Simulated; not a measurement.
Reaction (formal exchange of groups at the Si–O bond): `[CH3][Ge][O][SiH3]` + `BCC#C` → `BC([SiH3])C#C` + `[CH3][Ge][OH]`

Calculated with an electronic-structure code (gas phase, PBE0-D4/def2-TZVP geometries, no zero-point term in ΔE). CCSD(T)/CBS adds triple-zeta CCSD(T) − MP2 to the extrapolated MP2 energy (def2 sets, frozen cores). Functionals use def2-TZVPP. For Ge outer-core shells are correlated without core-valence functions, which leaves a few kJ/mol of doubt a bond. Scalar relativity is left out up to krypton. Each species was taken in one conformer, which may not be the lowest.

Task: Is it downhill or uphill in electronic energy at CCSD(T)/CBS, and by how much? (Best estimate.)

Result: The calculation gave: Uphill: ΔE = +82.8 kJ/mol.

Task: What do these levels give: PBE-D4, ωB97X-V, r2SCAN, CCSD/def2-TZVPP, HF/def2-QZVPP, HF/CBS(def2)? (Estimate.)

Result: Computed: PBE-D4 64.1, ωB97X-V 84.0, r2SCAN 78.1, CCSD/def2-TZVPP 87.9, HF/def2-QZVPP 118.2, HF/CBS(def2) 118.4 kJ/mol.

Largest T1 diagnostic among the species: 0.014.

In def2-TZVPP, CCSD(T) changes the Hartree–Fock value by −34.2 kJ/mol (the triples alone add −5.5 kJ/mol) and MP2 changes it by −35.8 kJ/mol. The D4 term adds −4.8 kJ/mol with B3LYP and −2.5 kJ/mol with PBE0; it sums over pairs of atoms, weighted by their polarisabilities, and B3LYP, whose exchange is more repulsive, gets the larger term. From PBE to PBE0 (25 % exact exchange), in def2-TZVPP and without D4, ΔE moves by +7.8 kJ/mol.

B3LYP here is the variant with VWN-RPA as its local correlation; programs differ in this.

Wall times of runs on species here (7 to 12 atoms): PBE-D4/def2-TZVPP single point (4 runs), 1 to 4.9 s each on 2 to 4 threads; PBE0-D4/def2-TZVP vibrational analysis (3 runs), 53 s to 7.9 min each on 2 threads. They ran on AMD EPYC 9R45 or Intel Xeon Platinum 8581C (where recorded). Some hosts were shared, so the times are rough. The program was a development build.
